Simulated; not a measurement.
Species: Xe V. Configuration: [Kr] 4d10 5s2 5p2.

Calculated with a radial shooting solver on a logarithmic mesh with Libxc functionals: scalar-relativistic Kohn-Sham, r2SCAN, spin-polarised, spherical densities, finite nucleus; open shells are filled with parallel spins first (spin-orbit coupling, left out, can overturn this in heavy ions); meta-GGA in the generalised Kohn-Sham scheme; Fermi nuclear charge, rms radius 4.7859 fm.

Energy parts (hartree):
| part | energy |
|---|---|
| total | -7444.06440 |
| kinetic | 7828.41257 |
| electron-nucleus | -17930.30473 |
| Hartree | 2843.53877 |
| exchange-correlation | -185.71101 |

Orbitals (lengths in bohr, moments of r in powers of bohr; r(90%) holds 90 % of the orbital's charge):
orbital,occ.,eigenvalue (hartree),r(90%),<r^2>,<r^4>,<1/r>
1s up,1,-1267.090,0.0480,0.0009642,2.439e-06,58.10
1s down,1,-1267.084,0.0480,0.0009642,2.439e-06,58.10
2s up,1,-199.3181,0.177,0.01549,0.0004124,13.35
2s down,1,-199.3173,0.177,0.01549,0.0004124,13.35
2p up,3,-178.9135,0.163,0.01229,0.0002992,12.73
2p down,3,-178.9096,0.163,0.01229,0.0002992,12.73
3s up,1,-42.40617,0.449,0.1068,0.01736,4.808
3s down,1,-42.40314,0.449,0.1068,0.01735,4.808
3p up,3,-35.77372,0.456,0.1071,0.01825,4.561
3p down,3,-35.76951,0.456,0.1071,0.01825,4.561
3d up,5,-25.95248,0.440,0.09324,0.01584,4.311
3d down,5,-25.94802,0.440,0.09322,0.01583,4.311
4s up,1,-9.15673,1.03,0.5797,0.4922,1.947
4s down,1,-9.14671,1.03,0.5802,0.4922,1.945
4p up,3,-7.04243,1.11,0.6642,0.6675,1.789
4p down,3,-7.03336,1.11,0.6636,0.6636,1.788
4d up,5,-3.94645,1.32,0.8852,1.313,1.518
4d down,5,-3.93294,1.31,0.8749,1.268,1.523
5s up,1,-2.33329,2.45,3.310,15.62,0.7585
5s down,1,-2.22202,2.44,3.259,15.24,0.7701
5p up,2,-1.80650,2.76,4.177,25.03,0.6685
5p down,0,-1.68556,2.73,4.090,23.96,0.6777
5d up,0,-1.07917,3.55,6.778,68.36,0.5282
4f up,0,-0.96565,2.71,3.221,22.56,0.8368
5d down,0,-0.92918,3.31,6.052,53.29,0.5554
4f down,0,-0.89167,2.40,2.566,13.62,0.9073
6s up,0,-0.87934,4.99,13.85,269.0,0.3796

The highest occupied level is 5p up at -49.157 eV. The spin density at the nucleus is -3.493 e/bohr^3 (1s -0.774, 2s 0.306, 3s 0.469, 4s 1.493, 5s -4.987). Spin moment in Bohr magnetons: 2. For comparison, the ionisation energy in NIST's Atomic Spectra Database is 54.1 eV (semi-empirical). In exact Kohn-Sham theory the highest level is minus the ionisation energy, but local and semilocal functionals leave it too shallow, through self-interaction and a potential that decays too fast; potentials with the right tail come closer.

Run time: the calculation behind this needed 0.23 s (wall time) on one thread (processor not recorded).
